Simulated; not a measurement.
Two members of one family ((ring)HfCl3), computed with an electronic-structure code in the gas phase; def2 core potentials for Hf, no spin–orbit coupling. The two geometries come from different levels. Binding counts from free atoms in the multiplicity of their measured ground term, without zero-point energy. Names give formal oxidation states. A dash marks a value that wasn't run or was left out as unsound. The structures are stationary points that may keep the symmetry of their start.

First: Hf(C5H4SeMe)Cl3 (singlet, charge 0, r2SCAN-D4/def2-SVP geometry).

| atom | x (Å) | y (Å) | z (Å) |
| --- | --- | --- | --- |
| Hf1 | 1.234 | -1.149 | -0.493 |
| C2 | -0.119 | 0.906 | -0.107 |
| Se3 | -1.322 | 1.305 | -1.515 |
| C4 | -2.880 | 0.354 | -0.840 |
| C5 | 1.251 | 1.307 | -0.099 |
| C6 | 1.871 | 0.729 | 1.043 |
| C7 | 0.899 | -0.037 | 1.734 |
| C8 | -0.332 | 0.063 | 1.025 |
| H9 | -3.678 | 0.525 | -1.576 |
| H10 | -3.187 | 0.767 | 0.132 |
| H11 | -2.665 | -0.722 | -0.773 |
| H12 | 1.735 | 1.940 | -0.843 |
| H13 | 2.922 | 0.834 | 1.323 |
| H14 | 1.069 | -0.625 | 2.636 |
| H15 | -1.264 | -0.428 | 1.296 |
| Cl16 | 2.880 | -2.516 | 0.519 |
| Cl17 | 2.172 | -0.614 | -2.603 |
| Cl18 | -0.586 | -2.638 | -0.859 |

```tsv
level	HOMO (eV)	LUMO (eV)	gap (eV)	vertical IE (eV)	vertical triplet (eV)	binding per atom (eV)
PBE-D4/def2-TZVP	-5.55	-2.50	3.05	7.95	3.46	4.69
BLYP-D4/def2-TZVP	-5.37	-2.35	3.02	–	–	4.50
r2SCAN-D4/def2-TZVP	-5.77	-2.39	3.38	–	3.57	4.60
PBE0-D4/def2-SVP	-6.57	-1.72	4.85	–	–	4.66
PBE0-D4/def2-TZVP	-6.56	-1.72	4.85	8.19	3.71	4.61
```

Metal–donor distances: 5 × C 2.49 to 2.51 Å, 1 × Se 3.69 Å, 3 × Cl 2.37 to 2.38 Å.

Second: Hf(C5H4NMe2)Cl3 (singlet, charge 0, PBE-D4/def2-SVP geometry).

```xyz
22

Hf   -1.834    0.947    0.223
C     0.376   -0.171   -0.470
N     1.234   -0.675    0.477
C     2.141    0.232    1.161
C     0.978   -1.989    1.036
C     0.341    1.182   -0.963
C    -0.693    1.275   -1.953
C    -1.350    0.021   -2.025
C    -0.731   -0.863   -1.081
H     2.865   -0.358    1.754
H     1.612    0.937    1.844
H     2.717    0.833    0.427
H     1.856   -2.310    1.629
H     0.076   -2.014    1.693
H     0.831   -2.734    0.227
H     1.019    1.991   -0.674
H    -0.950    2.176   -2.523
H    -2.209   -0.224   -2.662
H    -1.023   -1.901   -0.899
Cl   -0.862    2.463    1.787
Cl   -2.612   -0.842    1.595
Cl   -3.784    2.023   -0.603
```

Q: What does the change do? Estimate second minus first.

A: 
| level | Δ HOMO (eV) | Δ LUMO (eV) | Δ gap (eV) | Δ vertical IE (eV) | Δ vertical triplet (eV) | Δ binding per atom (eV) |
| --- | --- | --- | --- | --- | --- | --- |
| PBE-D4/def2-TZVP | 0.36 | 0.18 | -0.17 | -0.41 | -0.36 | -0.02 |
| BLYP-D4/def2-TZVP | 0.34 | 0.18 | -0.16 | – | – | 0.00 |
| r2SCAN-D4/def2-TZVP | 0.40 | 0.18 | -0.21 | – | -0.43 | -0.03 |
| PBE0-D4/def2-SVP | 0.33 | 0.20 | -0.13 | – | – | -0.01 |
| PBE0-D4/def2-TZVP | 0.34 | 0.18 | -0.16 | -0.45 | -0.44 | -0.02 |

Metal–donor distances: 5 × C 2.48 to 2.57 Å, 3 × Cl 2.38 to 2.39 Å.

Wall-clock times: BLYP-D4/def2-TZVP single point (4 runs, 18 to 22 atoms), 3.9 to 13 s each on one NVIDIA H100 GPU, with 2 threads; PBE-D4/def2-TZVP single point (7 runs, 18 to 22 atoms), 5.5 to 16 s each on one NVIDIA H100 GPU, with 2 threads; PBE0-D4/def2-TZVP single point (7 runs, 18 to 22 atoms), 7 to 17 s each on one NVIDIA H100 GPU, with 2 threads; r2SCAN-D4/def2-TZVP single point (4 runs, 18 to 22 atoms), 11 to 20 s each on one NVIDIA H100 GPU, with 2 threads; PBE0-D4/def2-SVP single point (2 runs, 18 to 22 atoms), 7 to 21 s each on 2 threads, plus one NVIDIA H100 GPU for one of the runs; r2SCAN-D4/def2-SVP relaxation (18 atoms), 3.1 min on one NVIDIA H100 GPU, with 2 threads; PBE-D4/def2-SVP relaxation (22 atoms), 4.5 min on one NVIDIA H100 GPU, with 2 threads. They ran on 2 threads of AMD EPYC 7R13, plus one NVIDIA H100 GPU for 25 of the runs. This isn't a like-for-like benchmark. The hosts and some GPUs were shared, and the program was a development build.
